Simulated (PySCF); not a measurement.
Al(H)3(HNMe2) (C2H10AlN), SMILES CNC.[AlH3] (of its parts, which are bonded in the computed structure), neutral, multiplicity 1.

Coordinates come from a PBE0-D3(BJ)/def2-SVP optimisation. The structure was generated by enumeration; whether it is a known compound was not checked.

Calculation: r2SCAN/def2-TZVP in PySCF.

Symmetry labels are those of the subgroup Cs that the program uses (full group Cs).

Computed valence orbital energies around the gap with their symmetry:
| orbital | symmetry | energy (eV) |
|---|---|---|
| HOMO−7 | A" | -12.45 |
| HOMO−6 | A" | -10.82 |
| HOMO−5 | A' | -10.37 |
| HOMO−4 | A" | -10.18 |
| HOMO−3 | A' | -9.49 |
| HOMO−2 | A' | -7.73 |
| HOMO−1 | A' | -6.45 |
| HOMO | A" | -6.42 |
| LUMO | A' | -0.16 |
| LUMO+1 | A' | 1.19 |
| LUMO+2 | A' | 1.25 |
| LUMO+3 | A" | 1.60 |
